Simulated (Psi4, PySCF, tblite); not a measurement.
Interaction energy of C5H5N ··· H3O+ (SMILES c1ccncc1 and [OH3+]) (charge +1). Monomers: optimised at B3LYP-D3(BJ) (def2-TZVP), held rigid. Orientation: lowest of the rigid-body minima from ten starts at GFN2-xTB. Only R, the distance of the centres of mass, is varied, so the lowest point isn't the relaxed dimer.

Methods: GFN2-xTB (tblite); RMP2/3-21G = restricted MP2 (frozen core)/3-21G, no counterpoise correction (PySCF); RKS-B3LYP/6-31G* = restricted B3LYP/6-31G*, spherical d, no counterpoise correction in PySCF 2.14.0; SAPT0/jun-cc-pVDZ, frozen core (Psi4).

Interaction energies in kcal/mol; the last columns give the difference from SAPT0:

| R / Å | GFN2-xTB | RMP2/3-21G | RKS-B3LYP/6-31G* | SAPT0/jun-cc-pVDZ | GFN2-xTB − SAPT0/jun-cc-pVDZ | RMP2/3-21G − SAPT0/jun-cc-pVDZ | RKS-B3LYP/6-31G* − SAPT0/jun-cc-pVDZ |
|---|---|---|---|---|---|---|---|
| 3.79 | -38.51 | -51.48 | -47.61 | -46.18 | 7.66 | -5.30 | -1.43 |
| 3.96 | -36.41 | -51.19 | -46.85 | -43.94 | 7.53 | -7.24 | -2.91 |
| 4.21 | -29.83 | -45.64 | -41.72 | -37.62 | 7.78 | -8.03 | -4.11 |
| 4.49 | -22.71 | -37.30 | -34.39 | -30.27 | 7.56 | -7.04 | -4.12 |
| 4.76 | -17.65 | -29.41 | -27.72 | -24.30 | 6.65 | -5.11 | -3.42 |
| 5.26 | -12.08 | -17.65 | -18.07 | -16.42 | 4.34 | -1.24 | -1.66 |
| 5.95 | -8.21 | -9.43 | -10.01 | -10.36 | 2.15 | 0.93 | 0.35 |
| 6.99 | -5.20 | -5.48 | -5.40 | -6.11 | 0.91 | 0.63 | 0.71 |
| 8.26 | -3.34 | -3.44 | -3.37 | -3.77 | 0.43 | 0.32 | 0.40 |

GFN2-xTB is furthest from SAPT0/jun-cc-pVDZ at 4.21 (7.78 kcal/mol, above); its mean absolute difference over the points is 5.00 kcal/mol.

RMP2/3-21G is furthest from SAPT0/jun-cc-pVDZ at 4.21 (-8.03 kcal/mol, below); its mean absolute difference over the points is 3.98 kcal/mol.

RKS-B3LYP/6-31G* is furthest from SAPT0/jun-cc-pVDZ at 4.49 (-4.12 kcal/mol, below); its mean absolute difference over the points is 2.12 kcal/mol.
